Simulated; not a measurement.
Values are calculated unless marked as measured or tabulated.
Species: Ac+. Configuration: [Rn] 7s2. Code: a radial shooting solver on a logarithmic mesh with Libxc functionals. Model: Dirac Kohn-Sham, LDA (Slater exchange, Perdew-Wang correlation), spin-unpolarised, spherical densities, finite nucleus; Fermi nuclear charge, rms radius 5.6697 fm.

Normalised radial functions P(r) = r R(r) (large component), r in bohr:

```
   r/bohr * 6s1/2 (the largest magnitude, 0.928, reaches the edge; | marks zero)
 0.000662                             |*
0.0009044                             | *
 0.001245                             | *
 0.001715                             | *
 0.002343                             |  *
 0.003227                             |  *
 0.004444                             |  *
 0.006071                             |  *
  0.00836                             |  *
  0.01151                             | *
  0.01573                             *
  0.02166                           * |
  0.02983                        *    |
  0.04075                        *    |
  0.05612                          *  |
  0.07728                             |  *
   0.1056                             |      *
   0.1454                             |    *
   0.2002                        *    |
   0.2735                   *         |
   0.3767                             *
   0.5146                             |             *
   0.7087                             |         *
    0.976                  *          |
    1.333  *                          |
    1.836      *                      |
    2.529                  *          |
    3.455                          *  |
    4.758                             *
    6.552                             *
    8.951                             *
    12.33                             *
```

6s1/2: eigenvalue -47.611 eV, 5 radial nodes at r = 0.0164, 0.0668, 0.172, 0.380, 0.837 bohr, <r> = 1.60 bohr, 90 % of the charge inside 2.27 bohr.

Time and hardware: the calculation behind this needed 0.21 s on one thread (processor not recorded).
